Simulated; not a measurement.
Gas-phase electronic energies from the program, PBE0-D4/def2-TZVP geometries. CCSD(T)/CBS adds triple-zeta CCSD(T) − MP2 to the extrapolated MP2 energy (def2 sets, frozen cores). This one scheme is used for every species. Functionals use def2-TZVPP. Scalar relativity is left out up to krypton. Each species was taken in one conformer, which may not be the lowest.

Reaction (formal hydrolysis of a Zn–N bond): `C[CH](C)[Zn][NH2]` + H₂O → `C[CH](C)[Zn][OH]` + NH₃

Problem. Is it downhill or uphill in electronic energy at CCSD(T)/CBS, and by how much? (Estimate.)

Solution. The program gave: Downhill: ΔE = -30.9 kJ/mol.

Problem. What do these levels give: r2SCAN0-D4, ωB97X-V, r2SCAN, CCSD(T)/def2-SVP, HF/def2-QZVPP, SCS-MP2/def2-QZVPP? (An estimate is asked.)

Solution. The calculation gave: r2SCAN0-D4 -32.0, ωB97X-V -33.5, r2SCAN -35.2, CCSD(T)/def2-SVP -34.8, HF/def2-QZVPP -38.4, SCS-MP2/def2-QZVPP -32.7 kJ/mol.

Largest T1 diagnostic among the species: 0.014.

Leaving LDA and LC-ωPBE aside and taking each functional with its dispersion term where it has one, the values, not all of them listed here, spread over 8.7 kJ/mol, from B97M-V to HSE06-D4. LDA lies +5.4 kJ/mol from PBE without D4. At CCSD(T), def2-SVP lies −3.9 kJ/mol from the extrapolated value and def2-TZVPP −0.2 kJ/mol. In def2-TZVPP, CCSD(T) changes the Hartree–Fock value by +6.3 kJ/mol (the triples alone add +0.5 kJ/mol) and MP2 changes it by +7.5 kJ/mol.

Wall times of runs on species here (3 to 14 atoms): CCSD(T)/def2-SVP single point (2 runs), 0.15 to 0.51 s each on 2 threads; PBE0-D4/def2-TZVP vibrational analysis (4 runs), 0.8 s to 5.4 min each on 2 to 4 threads. They ran on AMD EPYC 7R13 or Arm Neoverse V1 (where recorded). Some hosts were shared, and the program was a development build.
